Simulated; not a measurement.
O4+, 4 electrons, occupied as [He] 2s1 3s1 (not the ground configuration).

Calculated with a radial shooting solver on a logarithmic mesh with Libxc functionals: Dirac Kohn-Sham, XLYP, spin-unpolarised, spherical densities, point nucleus.

Energy parts (hartree):
| part | energy |
|---|---|
| total | -65.94688 |
| kinetic | 65.96936 |
| electron-nucleus | -140.92370 |
| Hartree | 14.70047 |
| exchange-correlation | -5.69302 |

Orbitals (lengths in bohr, moments of r in powers of bohr; <r^-3> diverges for s and p1/2; r(max) is where P^2 peaks):
orbital  occ.  eigenvalue (hartree)  <r^-3>  r(max)
1s1/2       2             -23.55498       -  0.1288
2s1/2       1              -4.15062       -  0.7628
3s1/2       1              -1.51342       -   2.119

The highest occupied level is 3s1/2 at -41.182 eV. The density falls to 0.001 e/bohr^3 at r = 3.42 bohr.

The calculation behind this took 0.06 s of wall time on one thread (processor not recorded).
